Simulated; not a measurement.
`[CH3][In]([NH2])[CH2]F` + CH₃OH → `C[O][In]([CH3])[NH2]` + `CF`  (ligand exchange at the In–C bond)

Isolated molecules relaxed with PBE0-D4/def2-TZVP; ΔE leaves out vibrations. CBS: MP2 limit from def2 TZ/QZ plus the TZ coupled-cluster correction, frozen cores. This one scheme is used for every species. Functionals use def2-TZVPP. B3LYP here is the variant with VWN-RPA as its local correlation; programs differ in this. def2 core potentials past Kr. For In outer-core shells are correlated without core-valence functions, which leaves a few kJ/mol of doubt a bond. One conformer a species, not always the lowest.

| level | ΔE (kcal/mol) | difference from CCSD(T)/CBS |
| --- | --- | --- |
| PBE-D4 | -15.0 | 2.3 |
| r2SCAN-D4 | -16.7 | 0.6 |
| B3LYP-D4 | -16.4 | 0.9 |
| PBE | -14.6 | 2.7 |
| r2SCAN | -16.6 | 0.7 |
| PBE0 | -14.5 | 2.8 |
| B3LYP | -15.8 | 1.5 |
| HF/def2-TZVPP | -17.9 | -0.6 |
| MP2/def2-TZVPP | -17.1 | 0.2 |
| SCS-MP2/def2-TZVPP | -17.5 | -0.2 |
| CCSD/def2-TZVPP | -16.1 | 1.2 |
| HF/def2-QZVPP | -18.1 | -0.8 |
| SCS-MP2/def2-QZVPP | -18.0 | -0.7 |
| HF/CBS(def2) | -18.1 | -0.8 |
| MP2/CBS(def2) | -18.0 | -0.7 |
| CCSD/CBS(def2) | -17.0 | 0.3 |
| CCSD(T)/CBS | -17.3 | 0 |

Largest T1 diagnostic among the species: 0.015.

In def2-TZVPP, CCSD(T) changes the Hartree–Fock value by +1.5 kcal/mol (the triples alone add −0.2 kcal/mol) and MP2 changes it by +0.8 kcal/mol.

CCSD(T)/CBS has its own doubt, a few kJ/mol and more with outer-core shells, so smaller differences from it don't rank the levels.

Wall-clock times of runs on species here (5 to 13 atoms): PBE-D4/def2-TZVPP single point (4 runs), 0.7 to 12 s each on 2 to 4 threads, plus one NVIDIA H100 GPU for one of the runs; CCSD(T)/def2-QZVPP single point (2 runs), 16 to 87 s each on 2 threads. They ran on AMD EPYC or AMD EPYC 7R13 (where recorded). Some hosts and some GPUs were shared with other jobs. The program was a development build.
